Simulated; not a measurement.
Md, configuration [Rn] 5f13 7s2.

All-electron calculation, scalar-relativistic Kohn-Sham, PBE, spin-polarised, spherical densities, finite nucleus; open shells are filled with parallel spins first (spin-orbit coupling, left out, can overturn this in heavy ions); Fermi nuclear charge, rms radius 5.89 fm (estimated from 0.836 A^(1/3) + 0.57 fm). Program: a radial shooting solver on a logarithmic mesh with Libxc functionals.

Energy parts (eV):
part                       energy
total                  -968954.37
kinetic                1190496.98
electron-nucleus      -2500240.76
Hartree                 356052.58
exchange-correlation    -15263.17

Orbitals (lengths in bohr, moments of r in powers of bohr; r(max) is where P^2 peaks; r(90%) holds 90 % of the orbital's charge):
[
 {"orbital": "1s down", "occ.": "1", "eigenvalue (eV)": "-146209.6", "r(90%)": "0.0221", "<r^2>": "0.0001988", "<r^4>": "1.171e-07", "r(max)": "0.006776"},
 {"orbital": "1s up", "occ.": "1", "eigenvalue (eV)": "-146209.6", "r(90%)": "0.0221", "<r^2>": "0.0001988", "<r^4>": "1.171e-07", "r(max)": "0.006776"},
 {"orbital": "2s up", "occ.": "1", "eigenvalue (eV)": "-28369.41", "r(90%)": "0.0777", "<r^2>": "0.002931", "<r^4>": "0.00001525", "r(max)": "0.04154"},
 {"orbital": "2s down", "occ.": "1", "eigenvalue (eV)": "-28369.41", "r(90%)": "0.0777", "<r^2>": "0.002931", "<r^4>": "0.00001525", "r(max)": "0.04154"},
 {"orbital": "2p up", "occ.": "3", "eigenvalue (eV)": "-22697.00", "r(90%)": "0.0779", "<r^2>": "0.002774", "<r^4>": "0.00001547", "r(max)": "0.03660"},
 {"orbital": "2p down", "occ.": "3", "eigenvalue (eV)": "-22696.99", "r(90%)": "0.0779", "<r^2>": "0.002774", "<r^4>": "0.00001547", "r(max)": "0.03660"},
 {"orbital": "3s up", "occ.": "1", "eigenvalue (eV)": "-7368.122", "r(90%)": "0.189", "<r^2>": "0.01883", "<r^4>": "0.0005362", "r(max)": "0.1184"},
 {"orbital": "3s down", "occ.": "1", "eigenvalue (eV)": "-7367.975", "r(90%)": "0.189", "<r^2>": "0.01883", "<r^4>": "0.0005362", "r(max)": "0.1184"},
 {"orbital": "3p up", "occ.": "3", "eigenvalue (eV)": "-5826.129", "r(90%)": "0.202", "<r^2>": "0.02105", "<r^4>": "0.0006937", "r(max)": "0.1237"},
 {"orbital": "3p down", "occ.": "3", "eigenvalue (eV)": "-5825.971", "r(90%)": "0.202", "<r^2>": "0.02105", "<r^4>": "0.0006937", "r(max)": "0.1237"},
 {"orbital": "3d up", "occ.": "5", "eigenvalue (eV)": "-4676.223", "r(90%)": "0.190", "<r^2>": "0.01770", "<r^4>": "0.0005440", "r(max)": "0.1016"},
 {"orbital": "3d down", "occ.": "5", "eigenvalue (eV)": "-4676.097", "r(90%)": "0.190", "<r^2>": "0.01770", "<r^4>": "0.0005439", "r(max)": "0.1016"},
 {"orbital": "4s up", "occ.": "1", "eigenvalue (eV)": "-1972.947", "r(90%)": "0.393", "<r^2>": "0.08519", "<r^4>": "0.01034", "r(max)": "0.2626"},
 {"orbital": "4s down", "occ.": "1", "eigenvalue (eV)": "-1972.854", "r(90%)": "0.393", "<r^2>": "0.08519", "<r^4>": "0.01034", "r(max)": "0.2627"},
 {"orbital": "4p up", "occ.": "3", "eigenvalue (eV)": "-1471.231", "r(90%)": "0.433", "<r^2>": "0.1023", "<r^4>": "0.01517", "r(max)": "0.2854"},
 {"orbital": "4p down", "occ.": "3", "eigenvalue (eV)": "-1471.155", "r(90%)": "0.433", "<r^2>": "0.1023", "<r^4>": "0.01517", "r(max)": "0.2855"},
 {"orbital": "4d up", "occ.": "5", "eigenvalue (eV)": "-1033.001", "r(90%)": "0.457", "<r^2>": "0.1105", "<r^4>": "0.01859", "r(max)": "0.2879"},
 {"orbital": "4d down", "occ.": "5", "eigenvalue (eV)": "-1032.915", "r(90%)": "0.457", "<r^2>": "0.1105", "<r^4>": "0.01859", "r(max)": "0.2879"},
 {"orbital": "4f up", "occ.": "7", "eigenvalue (eV)": "-592.6895", "r(90%)": "0.459", "<r^2>": "0.1040", "<r^4>": "0.01866", "r(max)": "0.2458"},
 {"orbital": "4f down", "occ.": "7", "eigenvalue (eV)": "-592.5500", "r(90%)": "0.459", "<r^2>": "0.1040", "<r^4>": "0.01865", "r(max)": "0.2458"},
 {"orbital": "5s up", "occ.": "1", "eigenvalue (eV)": "-453.8158", "r(90%)": "0.783", "<r^2>": "0.3458", "<r^4>": "0.1667", "r(max)": "0.5333"},
 {"orbital": "5s down", "occ.": "1", "eigenvalue (eV)": "-453.3871", "r(90%)": "0.783", "<r^2>": "0.3455", "<r^4>": "0.1665", "r(max)": "0.5332"},
 {"orbital": "5p up", "occ.": "3", "eigenvalue (eV)": "-292.5224", "r(90%)": "0.897", "<r^2>": "0.4485", "<r^4>": "0.2857", "r(max)": "0.5983"},
 {"orbital": "5p down", "occ.": "3", "eigenvalue (eV)": "-291.9797", "r(90%)": "0.897", "<r^2>": "0.4482", "<r^4>": "0.2854", "r(max)": "0.5981"},
 {"orbital": "5d up", "occ.": "5", "eigenvalue (eV)": "-141.8671", "r(90%)": "1.06", "<r^2>": "0.6042", "<r^4>": "0.5486", "r(max)": "0.6661"},
 {"orbital": "5d down", "occ.": "5", "eigenvalue (eV)": "-141.2481", "r(90%)": "1.06", "<r^2>": "0.6040", "<r^4>": "0.5485", "r(max)": "0.6658"},
 {"orbital": "6s up", "occ.": "1", "eigenvalue (eV)": "-61.9516", "r(90%)": "1.75", "<r^2>": "1.689", "<r^4>": "4.140", "r(max)": "1.118"},
 {"orbital": "6s down", "occ.": "1", "eigenvalue (eV)": "-61.4340", "r(90%)": "1.75", "<r^2>": "1.694", "<r^4>": "4.169", "r(max)": "1.118"},
 {"orbital": "6p up", "occ.": "3", "eigenvalue (eV)": "-25.4615", "r(90%)": "2.31", "<r^2>": "2.846", "<r^4>": "12.61", "r(max)": "1.373"},
 {"orbital": "6p down", "occ.": "3", "eigenvalue (eV)": "-25.1143", "r(90%)": "2.32", "<r^2>": "2.865", "<r^4>": "12.81", "r(max)": "1.375"},
 {"orbital": "5f up", "occ.": "7", "eigenvalue (eV)": "-5.7078", "r(90%)": "1.76", "<r^2>": "1.481", "<r^4>": "5.594", "r(max)": "0.8039"},
 {"orbital": "5f down", "occ.": "6", "eigenvalue (eV)": "-5.1330", "r(90%)": "1.77", "<r^2>": "1.509", "<r^4>": "5.981", "r(max)": "0.8039"},
 {"orbital": "7s up", "occ.": "1", "eigenvalue (eV)": "-4.0942", "r(90%)": "5.68", "<r^2>": "16.57", "<r^4>": "448.6", "r(max)": "3.151"},
 {"orbital": "7s down", "occ.": "1", "eigenvalue (eV)": "-4.0553", "r(90%)": "5.71", "<r^2>": "16.72", "<r^4>": "457.3", "r(max)": "3.166"}
]

The highest occupied level is 7s down at -4.055 eV. The density falls to 0.001 e/bohr^3 at r = 4.98 bohr. The electron density at the nucleus is 1.496e+07 e/bohr^3 (large components only). For comparison, the ionisation energy in NIST's Atomic Spectra Database is 6.6 eV (semi-empirical). In exact Kohn-Sham theory the highest level is minus the ionisation energy, but local and semilocal functionals leave it too shallow, through self-interaction and a potential that decays too fast; potentials with the right tail come closer. The spin density at the nucleus is 0.30 e/bohr^3 (1s 0.01, 2s -0.81, 3s -5.83, 4s 5.49, 5s -17.90, 6s 15.72, 7s 3.62). Spin moment in Bohr magnetons: 1. Summed over all electrons, <r^2> = 86.36 bohr^2, which gives a Langevin (diamagnetic) susceptibility term of -68.4 x 10^-6 cm^3/mol.

Cost: the run behind this needed 0.4 s of wall time on one thread (processor not recorded).
